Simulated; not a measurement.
C₂H₈SSi₂, SMILES `C[SiH]1[SiH2]CS1`. Charge 0, multiplicity 1.

```xyz
13

C    -1.8216    1.0751   -0.6575
Si   -0.9628   -0.4470    0.0071
Si    0.9691   -0.2329    1.2787
C     1.8720   -0.5473   -0.3626
S     0.5039   -1.3082   -1.3328
H    -2.4738    1.5071    0.1069
H    -1.0988    1.8325   -0.9662
H    -2.4374    0.8151   -1.5222
H    -1.9953   -1.4423    0.4084
H     1.1702   -1.3822    2.2021
H     1.3520    1.0181    1.9965
H     2.7043   -1.2498   -0.3021
H     2.2180    0.3618   -0.8564
```

Q: List the harmonic frequencies (cm⁻¹, unscaled) at PBE0-D4/def2-TZVP. (Best estimate.)

A: the program gave: 69, 137, 158, 184, 313, 416, 460, 487, 564, 649, 658, 685, 711, 733, 747, 791, 827, 903, 933, 1054, 1122, 1270, 1435, 1442, 1446, 2190, 2201, 2218, 3046, 3081, 3129, 3140, 3144.

Q: Is this a minimum?

A: Yes, all 33 modes are real.

Q: Give the ideal-gas thermochemistry at 298.15 K and 1 bar (rigid rotor, harmonic oscillator; point group C1, symmetry number 1).

A: Zero-point energy 241.3 kJ/mol; H(298) − E = 264.5 kJ/mol; entropy 364.0 J/(mol·K), of which translation 168.6, rotation 116.5, vibration 79.0; G(298) − E = 156.0 kJ/mol. Modes under 100 cm⁻¹ are hindered rotations or soft bends, so the harmonic entropy is rough.

Q: And at 400, 500, 600, 800 and 1000 K?

A: 
| T (K) | H − E (kJ/mol) | S (J/mol/K) | G − E (kJ/mol) |
| --- | --- | --- | --- |
| 400 | 279.1 | 405.9 | 116.8 |
| 500 | 296.0 | 443.4 | 74.3 |
| 600 | 314.7 | 477.5 | 28.2 |
| 800 | 356.6 | 537.6 | -73.5 |
| 1000 | 402.9 | 589.2 | -186.3 |

Wall times of runs on this molecule (13 atoms): PBE0-D4/def2-TZVP relaxation, 25 s; PBE0-D4/def2-TZVP vibrational analysis, 2.7 min. They ran on 4 threads of Intel Xeon 6975P-C. The hosts were shared, and the program was a development build.
